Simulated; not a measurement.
Ionisation ladder of californium, from Cf44+ to Cf65+. Each ion is in the ground configuration listed by NIST, and IE = E(next ion) - E(this ion). All-electron calculation, non-relativistic Kohn-Sham, TPSS, spin-polarised, spherical densities, point nucleus; open shells are filled with parallel spins first (spin-orbit coupling, left out, can overturn this in heavy ions); meta-GGA in the generalised Kohn-Sham scheme; relativity is left out, which matters for an element this heavy. Program: a radial shooting solver on a logarithmic mesh with Libxc functionals.

\begin{tabular}{lrrrrrrrrr}
species & configuration & E (hartree) & IE, Delta-SCF (eV) & -e(HOMO) (eV) & HOMO & <r> HOMO (bohr) & IE, NIST (eV) & kind & error (eV) \\ \hline
Cf44+ & [Kr] 4d10 4f8 & -28678.4901 & 2219.9 & 2181.7 & 4f down & 0.284 & 2130 & theory & +89.9 \\
Cf45+ & [Kr] 4d10 4f7 & -28596.9093 & 2317.2 & 2278.0 & 4f up & 0.281 & 2220 & theory & +97.2 \\
Cf46+ & [Kr] 4d10 4f6 & -28511.7524 & 2396.4 & 2356.7 & 4f up & 0.278 & 2320 & theory & +76.4 \\
Cf47+ & [Kr] 4d10 4f5 & -28423.6874 & 2476.4 & 2436.2 & 4f up & 0.276 & 2410 & theory & +66.4 \\
Cf48+ & [Kr] 4d10 4f4 & -28332.6824 & 2557.2 & 2516.7 & 4f up & 0.274 & 2490 & theory & +67.2 \\
Cf49+ & [Kr] 4d10 4f3 & -28238.7063 & 2638.9 & 2597.9 & 4f up & 0.272 & 2580 & theory & +58.9 \\
Cf50+ & [Kr] 4d10 4f2 & -28141.7289 & 2721.3 & 2680.0 & 4f up & 0.270 & 2670 & theory & +51.3 \\
Cf51+ & [Kr] 4d10 4f1 & -28041.7211 & 2804.6 & 2762.8 & 4f up & 0.268 & 2750 & theory & +54.6 \\
Cf52+ & [Kr] 4d10 & -27938.6553 & 3199.5 & 3161.6 & 4d & 0.295 & 3186 & theory & +13.5 \\
Cf53+ & [Kr] 4d9 & -27821.0752 & 3275.6 & 3237.5 & 4d down & 0.293 & 3261 & theory & +14.6 \\
Cf54+ & [Kr] 4d8 & -27700.7003 & 3351.9 & 3313.7 & 4d down & 0.292 & 3340 & theory & +11.9 \\
Cf55+ & [Kr] 4d7 & -27577.5201 & 3428.5 & 3390.2 & 4d down & 0.290 & 3424 & theory & +4.5 \\
Cf56+ & [Kr] 4d6 & -27451.5261 & 3505.2 & 3466.8 & 4d down & 0.289 & 3503 & theory & +2.2 \\
Cf57+ & [Kr] 4d5 & -27322.7133 & 3603.6 & 3564.2 & 4d up & 0.287 & 3581 & theory & +22.6 \\
Cf58+ & [Kr] 4d4 & -27190.2829 & 3682.7 & 3643.1 & 4d up & 0.286 & 3747 & theory & -64.3 \\
Cf59+ & [Kr] 4d3 & -27054.9471 & 3762.0 & 3722.3 & 4d up & 0.284 & 3828 & theory & -66.0 \\
Cf60+ & [Kr] 4d2 & -26916.6956 & 3841.6 & 3801.8 & 4d up & 0.283 & 3915 & theory & -73.4 \\
Cf61+ & [Kr] 4d1 & -26775.5205 & 3921.2 & 3881.4 & 4d up & 0.282 & 3998 & theory & -76.8 \\
Cf62+ & [Kr] & -26631.4173 & 4230.2 & 4192.7 & 4p & 0.295 & 4329 & theory & -98.8 \\
Cf63+ & [Ar] 3d10 4s2 4p5 & -26475.9591 & 4304.8 & 4267.6 & 4p down & 0.294 & 4407 & theory & -102.2 \\
Cf64+ & [Ar] 3d10 4s2 4p4 & -26317.7624 & 4377.8 & 4341.7 & 4p down & 0.293 & 4494 & theory & -116.2 \\
Cf65+ & [Ar] 3d10 4s2 4p3 & -26156.8804 & 4475.7 & 4437.6 & 4p up & 0.291 & 4570 & theory & -94.3 \\
\end{tabular}

Reference values: NIST Atomic Spectra Database (exp. = measured, semi-emp. = semi-empirical, theory = theoretical value adopted there). The ionisation energy per charge of the ion left behind rises most, in proportion, at Cf52+ ([Kr] 4d10), from 53.934 to 60.368 eV. Relativity is left out here, which matters for elements this heavy. Open shells are spherical and high-spin; term and fine-structure splittings are not resolved.

Timing: 23 timed runs behind this took 0.11 to 0.15 s of wall time each (median 0.12 s), on one thread (processor not recorded).
